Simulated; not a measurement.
Reactions of CH3AlFN (`N=[CH][AlH][F]`).

Gas-phase electronic energies from the program, PBE0-D4/def2-TZVP geometries. CCSD(T)/CBS adds triple-zeta CCSD(T) − MP2 to the extrapolated MP2 energy (def2 sets, frozen cores). This one scheme is used for every species, atoms too. DFT in def2-TZVPP. B3LYP here is the variant with VWN-RPA as its local correlation; programs differ in this. No spin–orbit coupling; open shells (•) take unrestricted orbitals. Spin–orbit coupling would lower the free atoms: a little for Al, C, F. Each species was taken in one conformer, which may not be the lowest.

| reaction | B3LYP-D4 (eV) | CCSD(T)/CBS(def2) (eV) |
| --- | --- | --- |
| `N=[CH][AlH][F]` + H₂ → `[F][AlH2]` + `C=N` | -0.29 | -0.29 |
| `N=[CH][AlH][F]` + `[SiH3]N[SiH3]` → `[F][AlH][NH][SiH3]` + `N=C[SiH3]` | -0.51 | -0.53 |
| `N=[CH][AlH][F]` + `C[SiH3]` → `N=[CH][AlH][CH2][SiH3]` + H–F | 1.90 | 1.81 |
| `N=[CH][AlH][F]` + `C=[CH][AlH][CH3]` → `C=[CH][AlH][F]` + `[CH3][AlH][CH]=N` | -0.06 | -0.07 |
| `N=[CH][AlH][F]` + CH₄ → `[CH3][AlH][CH]=N` + H–F | 2.07 | 1.99 |
| `N=[CH][AlH][F]` → `N=[C](F)[AlH2]` | 2.10 | 2.23 |
| `N=[CH][AlH][F]` + `CC(C)N` → `CC(C)[NH][AlH][F]` + `C=N` | -1.12 | -1.11 |
| `N=[CH][AlH][F]` → Al• + C• + F• + 3 H• + N• | 26.44 | 26.47 |
| `N=[CH][AlH][F]` + H₂ → `N=[CH][AlH2]` + H–F | 1.83 | 1.79 |
| `N=[CH][AlH][F]` + `CCCl` → `[F][AlH][CH2]CCl` + `C=N` | -0.03 | -0.04 |

Largest T1 diagnostic: 0.018, for Al•.

Wall times of runs on species here (2 to 15 atoms): PBE0-D4/def2-TZVPP single point (20 runs), 0.05 to 22 s each on 2 to 4 threads, plus one NVIDIA H100 GPU for one of the runs; PBE0-D4/def2-TZVP vibrational analysis (18 runs), 0.15 s to 2.9 min each on 2 to 4 threads. They ran on various AMD EPYC, Arm Neoverse and Intel Xeon processors (where recorded). Some hosts and some GPUs were shared, and the program was a development build.
